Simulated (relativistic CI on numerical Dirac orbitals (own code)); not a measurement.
## Electric-dipole transitions in Ds⁹³⁺

Calculated at this level of theory: Dirac-Coulomb-Breit CI, orbitals from a KLI potential per configuration, QED by a radiative potential, unscaled Slater integrals (own radial code, finite nucleus).

CI space (outside the closed core [Ne]): 3s²3p⁵, 3s²3p⁴3d, 3s3p⁶, 3s3p⁵3d, 3s3p⁴3d², 3p⁶3d, 3s²3p⁴4s, 3s²3p³3d4p, 3s²3p⁴4p, 3s3p⁴3d4s, 3s²3p⁴4d, 3p⁶4s, 3s²3p⁴4f, 3s²3p³3d4s, 3s²3p²3d²4s, 3s3p³3d²4s, 3s²3p²3d4s², 3s²3p²3d4s4p, 3s²3p²3d4s4d. Double excitations out of closed p, d and f shells are left out; levels of such configurations are missing from the list, as are those of other unlisted configurations, and high levels can miss mixing partners.

```tsv
λ vac (Å)	Lower	Upper	A (s⁻¹)	log gf	S velocity/length
2.2100	3s²3p⁴3d ²F7/2 [4]	3s²3p³3d4s ²F°5/2 [140]	2.22e+14	-0.01	0.99
2.2119	3s²3p⁴3d ⁴F9/2 [8]	3s²3p³3d4s ⁴F°9/2 [161]	1.66e+14	0.08	0.98
2.2123	3s²3p⁴3d ²F7/2 [4]	3s²3p³3d4s ²F°7/2 [137]	1.74e+14	0.01	0.98
2.2136	3s²3p⁵ ²P°3/2 [1]	3s²3p⁴4s ²P3/2 [129]	4.12e+14	0.08	0.96
3.9404	3s²3p⁵ ²P°3/2 [1]	3s²3p⁴3d ²P1/2 [21]	3.31e+14	0.19	0.97
3.9653	3s3p⁵3d ²F°7/2 [24]	3s3p⁴3d² ²F7/2 [178]	1.59e+14	0.48	0.93
3.9715	3s²3p⁵ ²P°3/2 [1]	3s²3p⁴3d ²D3/2 [20]	1.35e+14	0.11	0.94
3.9810	3s²3p⁵ ²P°3/2 [1]	3s²3p⁴3d ²D5/2 [19]	1.30e+14	0.27	0.97
3.9976	3s²3p⁴3d ⁴F9/2 [8]	3s3p⁵3d ²F°7/2 [55]	1.43e+14	0.44	0.99
3.9997	3s²3p⁴3d ⁴D5/2 [3]	3s3p⁵3d ²D°3/2 [28]	1.26e+14	0.08	1.00
4.0102	3s²3p⁴3d ²F7/2 [4]	3s3p⁵3d ²F°5/2 [27]	1.74e+14	0.40	0.99
4.0360	3s²3p⁴3d ²D5/2 [12]	3s3p⁵3d ²P°3/2 [58]	1.67e+14	0.21	1.01
4.0424	3s²3p⁴3d ²D5/2 [10]	3s3p⁵3d ²D°5/2 [56]	1.47e+14	0.34	1.04
4.0427	3s²3p⁴3d ²G7/2 [17]	3s3p⁵3d ²F°5/2 [143]	1.57e+14	0.36	0.99
4.0500	3s²3p⁴3d ²D3/2 [6]	3s3p⁵3d ²D°3/2 [28]	1.10e+14	0.03	1.04
4.0663	3s²3p⁴3d ²F7/2 [7]	3s3p⁵3d ²D°5/2 [50]	9.52e+13	0.15	1.01
4.0839	3s²3p⁴3d ⁴D5/2 [3]	3s3p⁵3d ⁴D°5/2 [25]	7.91e+13	0.07	1.02
4.0852	3s²3p⁴3d ²F7/2 [4]	3s3p⁵3d ²F°7/2 [24]	9.55e+13	0.28	1.04
4.1065	3s²3p⁴3d ⁴F9/2 [8]	3s3p⁵3d ⁴F°9/2 [49]	8.98e+13	0.36	1.04
12.956	3s²3p⁵ ²P°3/2 [1]	3s²3p⁴3d ²D5/2 [12]	6.82e+12	0.01	0.91
```

Terms are leading LS components. Brackets give the number of a level in order of energy, since labels repeat. The list gives strong lines, with weight on those to low levels, among the lowest 200 of 2276 levels, so that lines to higher ones, which can be the strongest, are missing. Levels whose partners in the same complex of configurations lie outside the list can be far off, and so can their lines. Rates are taken at the computed energies, electric ones in the length gauge. A velocity-to-length ratio far from 1 marks an uncertain rate.

At this charge energies of transitions that change n are usually good to better than 1 %, and those within a shell (Δn = 0) to a few per cent.

LS names give the leading component of a level, which can be under half, so a name can repeat, a term be missing and a line seem to break the LS rules.

Run time: the run behind this needed 1.4 s (wall time) on one thread of Arm Neoverse V2. The host was shared with other jobs.
